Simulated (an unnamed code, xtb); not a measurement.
Species: SnF₂ (charge 0, singlet). SMILES: [F][Sn][F]

Atoms: Sn1, F2, F3. Bonds: Sn1-F2, Sn1-F3.

Optimised bond lengths (Å) and angles (degrees) at several levels: GFN-FF with xtb; GFN1-xTB with xtb; SVWN5/def2-TZVP with the unnamed code; r2SCAN/def2-TZVP with the unnamed code; MP2/def2-TZVP with the unnamed code.

| coordinate | GFN-FF | GFN1-xTB | SVWN5/def2-TZVP | r2SCAN/def2-TZVP | MP2/def2-TZVP |
|---|---|---|---|---|---|
| Sn1-F2 | 1.876 | 1.960 | 1.929 | [?] | 1.937 |
| F2-Sn1-F3 | 102.7 | 103.2 | 95.8 | [?] | 96.1 |

Task: Some entries are withheld; supply them.

Result: 
- Sn1-F2, r2SCAN/def2-TZVP: 1.935
- F2-Sn1-F3, r2SCAN/def2-TZVP: 95.1
